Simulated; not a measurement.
All-electron atom: Rg in [Rn] 5f14 6d10 7s1 (a chosen configuration; the ground configuration is not known).

All-electron calculation, non-relativistic Kohn-Sham, r2SCAN, spin-polarised, spherical densities, point nucleus; open shells are filled with parallel spins first (spin-orbit coupling, left out, can overturn this in heavy ions); meta-GGA in the generalised Kohn-Sham scheme; relativity is left out, which matters for an element this heavy. Program: a radial shooting solver on a logarithmic mesh with Libxc functionals.

Energy parts (hartree):
part                       energy
total                 -40082.1192
kinetic                40075.5076
electron-nucleus      -95033.2735
Hartree                15468.4395
exchange-correlation    -592.7928

Orbitals (lengths in bohr, moments of r in powers of bohr; r(90%) holds 90 % of the orbital's charge):
orbital  occ.  eigenvalue (hartree)  r(90%)
1s up       1             -5456.161  0.0242
1s down     1             -5456.161  0.0242
2s down     1             -984.5925  0.0865
2s up       1             -984.5923  0.0865
2p down     3             -958.1708  0.0766
2p up       3             -958.1707  0.0766
3s up       1             -264.7805   0.202
3s down     1             -264.7805   0.202
3p up       3             -251.3451   0.194
3p down     3             -251.3451   0.194
3d down     5             -226.2502   0.173
3d up       5             -226.2501   0.173
4s up       1             -74.35033   0.406
4s down     1             -74.35019   0.406
4p up       3             -67.72221   0.406
4p down     3             -67.72208   0.406
4d up       5             -55.27925   0.402
4d down     5             -55.27919   0.402
4f up       7             -37.80166   0.383
4f down     7             -37.80163   0.383
5s up       1             -17.97491   0.787
5s down     1             -17.97461   0.787
5p up       3             -15.06901   0.812
5p down     3             -15.06868   0.812
5d up       5              -9.79664   0.873
5d down     5              -9.79624   0.873
5f up       7              -3.09109    1.05
5f down     7              -3.09060    1.05
6s down     1              -2.69497    1.69
6s up       1              -2.69446    1.69
6p down     3              -1.75666    1.87
6p up       3              -1.75632    1.87
6d up       5              -0.32921    2.73
6d down     5              -0.32253    2.67
7s up       1              -0.15355    5.46
7s down     0              -0.10630    5.60

The highest occupied level is 7s up at -4.178 eV. Spin moment in Bohr magnetons: 1. The density falls to 0.001 e/bohr^3 at r = 4.56 bohr.

Cost: the run behind this took 0.28 s of wall time on one thread (processor not recorded).
